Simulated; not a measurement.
The structure below was handed to an optimiser as a first guess. Ga2H5O2 (charge -1), drawn as [OH][GaH2-][O][GaH2].

```xyz
9

O     -0.5057    -0.4658    -1.0904
Ga     1.0507    -0.4590    -0.1518
O      2.0103     1.0744    -0.4071
Ga    -2.0043    -0.1090    -0.1077
H      1.9546    -1.6753    -0.7294
H      0.7828    -0.7146     1.4242
H      1.6284     1.8546     0.0646
H     -2.1884     1.5138     0.2299
H     -2.7286    -1.0191     0.7676
```
Charge -1, spin multiplicity 1.

**Question.** Does this structure survive relaxation with B3LYP (VWN5)-D3(BJ)/def2-TZVPD, restricted as run, and what comes out?

**Answer.** After 19 energy evaluations the energy has fallen by 0.83 eV and it rearranges. Against the intended bonding: Newly counted as bonds: Ga2–Ga4 (3.08 → 2.66 Å), Ga4–H6 (3.24 → 1.80 Å). The end point (C1): minimum.

Final geometry:
Bonds (Å): O1–Ga2 1.834, O1–Ga4 1.867, Ga2–O3 1.856, Ga2–Ga4 2.659, Ga2–H5 1.578, Ga2–H6 1.884, O3–H7 0.963, Ga4–H6 1.804, Ga4–H8 1.598, Ga4–H9 1.598; angles (°): Ga2–O1–Ga4 91.8, O1–Ga2–O3 114.9, O1–Ga2–Ga4 44.6, O1–Ga2–H5 125.0, O1–Ga2–H6 87.3, O3–Ga2–Ga4 118.5, O3–Ga2–H5 111.0, O3–Ga2–H6 106.6, Ga4–Ga2–H5 127.3, Ga4–Ga2–H6 42.7, H5–Ga2–H6 107.2, Ga2–O3–H7 108.5, O1–Ga4–Ga2 43.6, O1–Ga4–H6 88.6, O1–Ga4–H8 116.2, O1–Ga4–H9 116.8, Ga2–Ga4–H6 45.1, Ga2–Ga4–H8 119.7, Ga2–Ga4–H9 121.8, H6–Ga4–H8 106.2, H6–Ga4–H9 106.8, H8–Ga4–H9 116.9, Ga2–H6–Ga4 92.2.

Another start of this set ends 0.234 eV lower at this level (bonds 1 Ga–Ga, 3 Ga–H, 2 Ga–O, 2 H–O; C1). Bonds are judged by distance (1.2 times the sum of covalent radii, 1.32 for bridging hydrogen, 1.5 where pieces are held stiffly; atoms across a flat four-ring of two O, N, S or halogen bridges, and doubly bridged s-block atoms, are not joined).

The first relaxation and Hessian took around 11 core-minutes (rough).
